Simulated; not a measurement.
Ideal-gas functions of CH₄BClN₂ (`N=C(Cl)BN`) at 400 K and 1 bar, from a frequency run at PBE0-D4/def2-TZVP.

Molar mass 90.32 g/mol, point group Cs (symmetry number 1), electronic degeneracy 1, moments of inertia 95.422, 145.505, 240.926 u Å². Harmonic wavenumbers (cm⁻¹, unscaled): 85, 201, 394, 401, 456, 533, 640, 714, 848, 910, 930, 959, 1143, 1206, 1413, 1634, 1748, 2666, 3494, 3597, 3709.

Use S(trans) = R[1.5 ln M + 2.5 ln T − 1.1517]; rotational temperatures θ = 24.2544 K / I; S(rot) = R[ln(√π/σ · √(T³/θAθBθC)) + 1.5]; for each mode x = 1.438777 ν̃/T, S = R[x/(eˣ − 1) − ln(1 − e⁻ˣ)] and H = RT x/(eˣ − 1); 1 cm⁻¹ = 0.0119627 kJ/mol; R = 8.31446 J/(mol·K).

Question: By hand: the entropy, in J/(mol·K).

Answer: Translation 171.1. Rotation: θ = 0.2542, 0.1667, 0.1007 K, giving 114.6. Vibration, mode by mode: 18.20, 11.19, 6.08, 5.95, 5.07, 4.07, 3.00, 2.44, 1.66, 1.39, 1.31, 1.21, 0.71, 0.59, 0.32, 0.16, 0.11, 0.01, 0.00, 0.00, 0.00, in all 63.5. Electronic 0.0. Sum 349.2 J/(mol·K).

Question: By hand: H − E and G − E in kJ/mol, counted from the electronic energy.

Answer: Zero-point energy ½ × 27681 × 0.0119627 = 165.6; thermal vibration 14.4; translation, rotation and pV give 4 RT = 13.3. H − E = 193.3 kJ/mol, and G − E = 193.3 − 400 × 349.2/1000 = 53.6 kJ/mol.

Vibration gives 18 % of the entropy, 18.2 J/(mol·K) of it from the mode under 150 cm⁻¹: soft modes count most, and the harmonic formula is weakest for them. The sum counts one conformer and one mirror image; others add a mixing term.

Wall-clock times of runs on this molecule (9 atoms): PBE0-D4/def2-TZVP relaxation, 46 s; PBE0-D4/def2-TZVP vibrational analysis, 3.2 min. They ran on 2 threads of Arm Neoverse V1. The hosts were shared, so the times are rough. The program was a development build.
